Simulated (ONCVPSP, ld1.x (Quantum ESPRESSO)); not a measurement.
**Pseudopotentials across the periodic table**

Generated with ld1.x 7.5 (TM, RRKJ, ultrasoft, PAW), atompaw 4.2 or ONCVPSP 4.0.1. The cutoff is in Ry: for ld1.x and atompaw files where the sum of valence levels is converged to 10 mRy in a Bessel basis, for ONCV files where the hardest occupied wave has 1 mHa per electron of residual kinetic energy. The error is the largest all-electron minus pseudo excitation energy over each file’s own four to seven test configurations (ionisations up to +4, promotions, holes and added fractions of an electron), all of which were solved. The labels leave out finer settings (local radius, basis sizes, second energies), which also bear on the numbers. Spin-polarised tests are not counted. The rows are a selection from randomly drawn settings: files with unsolved tests, undetermined cutoffs or missed reference levels are left out.

A true bound ghost makes a file unfit for plane-wave use even where its test errors are small: the radial tests pick states by their node count and pass the ghost by.

| element | potential | cutoff (Ry) | largest error (meV) | bound ghosts |
| --- | --- | --- | --- | --- |
| Mn | TM, PBE, scalar-relativistic, rc 2.45/1.15/1.40 (spd), local p, core correction yes, reference 3p6 3d5 4s1 4p0 | 110 | -102 | s |
| In | RRKJ, PBE, fully relativistic, rc 2.40/2.80/3.00 (spd), local s, core correction no, reference 5s2 5p1 | 15 | +117 | none |
| Sn | PAW, LDA (PZ), non-relativistic, rc 1.90/3.05/1.35 (spd), local smoothed, core correction yes, reference 4d10 5s2 5p1.5 | 90 | +95 | s |
| W | ONCV, LDA (Perdew-Wang 92), scalar-relativistic, rc 1.80/1.75/3.18 (spd), local smoothed, core correction no, reference 5s2 5p6 5d4 6s2, qcut 7.5/8.3/7.3, projectors 2/2/2 | 49 | -8.4 | none |
| W | ONCV, LDA (Perdew-Wang 92), scalar-relativistic, rc 1.70/1.75/2.55 (spd), local smoothed, core correction yes, reference 5s2 5p6 5d4 6s2, qcut 8.8/7.9/5.2, projectors 3/3/2 | 48 | -14 | none |
| Ac | TM, revPBE, scalar-relativistic, rc 3.95/3.95/4.74/3.75 (spdf), local s, core correction yes, reference 6d1 7s1.75 7p0.25 | 6 | -80 | none |

Problem. Fill in the row for At: TM semilocal, PBE, scalar-relativistic, rc 1.80/2.00/1.50/1.55 (spdf), local s, core correction yes, reference 5d10 6s2 6p5.

Solution. cutoff 70 Ry, largest error -216 meV, bound ghosts: none.

Problem. Fill in the row for W: ONCV, PBE, scalar-relativistic, rc 1.95/2.00/2.55 (spd), local smoothed, core correction yes, reference 5s2 5p6 5d4 6s1.5, qcut 7.1/7.4/5.4, projectors 2/2/2.

Solution. cutoff 32 Ry, largest error -14 meV, bound ghosts: none.

Time and hardware: 8 timed runs behind this took 1.1 to 4.9 s of wall time each (median 2.3 s), on one thread (processor not recorded).
